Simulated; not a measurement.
The gradient vanishes at this geometry of TiI4.

```xyz
5

Ti     0.0000     0.0000     0.0000
I      2.6448     0.0000     0.0000
I      0.0000     2.6448     0.0000
I     -2.6448     0.0000     0.0000
I      0.0000    -2.6448     0.0000
```
Charge 0, spin multiplicity 1.

Question: A frequency calculation with PBE/def2-TZVP with def2 ECPs, restricted as run follows. What does it show?

Answer: First-order saddle, 51i cm⁻¹. Modes (cm⁻¹): 51i, 58, 76, 76, 92, 112, 147, 280, 280. The lowest imaginary mode moves mainly I2, I3, I4, I5. Stepping along it and relaxing lowers the energy by 46.9 kcal/mol: the bonds are kept, in a shape that is tetrahedral (that point against this one: I–Ti 2.55 against 2.64 Å; sorted bond angles differing by up to 71°), and the point group is then Td (minimum).
